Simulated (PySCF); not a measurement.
PySCF calculation with GFN2-xTB geometry and PBE0/pcSseg-1 with gauge-including orbitals; non-relativistic Hamiltonian, gas phase, rapidly exchanging positions averaged, one conformer.

Referencing at the same level of theory: ¹H (31.72 ppm), ¹³C (186.93 ppm) vs TMS. Shifts are as computed. Against solution values, carbons near 30 ppm lie about +3 ppm off and those near 130 ppm about +5 ppm; carbons on Cl a further +6 ppm. Of 1211 compounds with measured shifts, 218 miss one by over three times the rms of a fit or turn the order of signals round; such compounds aren't used in these exercises. Carbons bonded to Cl come out too deshielded. OH and NH positions are gas-phase values without hydrogen bonding to other molecules.

Q: Order these molecules by the shift of their most deshielded carbon-bound hydrogen, lowest δ first.
A. C=C(/C=C\C)C(=C)C(F)(F)F
B. CN(C)c1ccpc(F)c1
C. Clc1cpc[nH]1
D. O=C1C=C[C@H](O)CC1

A: A (6.55 ppm, hydrogen on an alkene CH), D (7.49 ppm, hydrogen on a β carbon of a C=C–C=O unit), C (8.09 ppm, hydrogen on an aromatic CH next to a ring nitrogen), B (8.80 ppm, hydrogen on an aromatic CH).

Q: Order these molecules by the shift of their most shielded carbon-bound hydrogen, lowest δ first.
A. C=CCCC(=O)O[SiH3]
B. Clc1cpc[nH]1
C. CN(C)c1ccpc(F)c1
D. C=C(/C=C\C)C(=C)C(F)(F)F
E. O=C1C=C[C@H](O)CC1

A: D (1.64 ppm, hydrogen on an allylic methyl carbon), E (1.94 ppm, hydrogen on an sp3 CH2 in a ring), A (2.43 ppm, hydrogen on an sp3 CH2 α to a carbonyl), C (3.18 ppm, hydrogen on a methyl carbon bonded to N), B (7.12 ppm, hydrogen on an aromatic CH).

Q: How many ¹³C and ¹H signals does each give (equivalence by symmetry and fast rotation, but not about amide C–N or C=N bonds)? `F[SiH2]C#C[SiH2]P`, `C=C(/C=C\C)C(=C)C(F)(F)F`, `O=C1C=C[C@H](O)CC1`, `CN(C)c1ccpc(F)c1`, `Clc1cpc[nH]1`, `C=CCCC(=O)O[SiH3]`

A: F[SiH2]C#C[SiH2]P: 2 C, 3 H; C=C(/C=C\C)C(=C)C(F)(F)F: 8 C, 7 H; O=C1C=C[C@H](O)CC1: 6 C, 8 H; CN(C)c1ccpc(F)c1: 6 C, 4 H; Clc1cpc[nH]1: 3 C, 3 H; C=CCCC(=O)O[SiH3]: 5 C, 6 H.

Time and hardware: 6 timed runs behind this (PBE0/pcSseg-1 NMR shielding; inputs of 9 to 20 atoms) took 13 to 50 s of wall time each (median 33 s), on one thread of various Arm Neoverse and Intel Xeon processors (where recorded). Some hosts were shared with other jobs, which can slow a run.
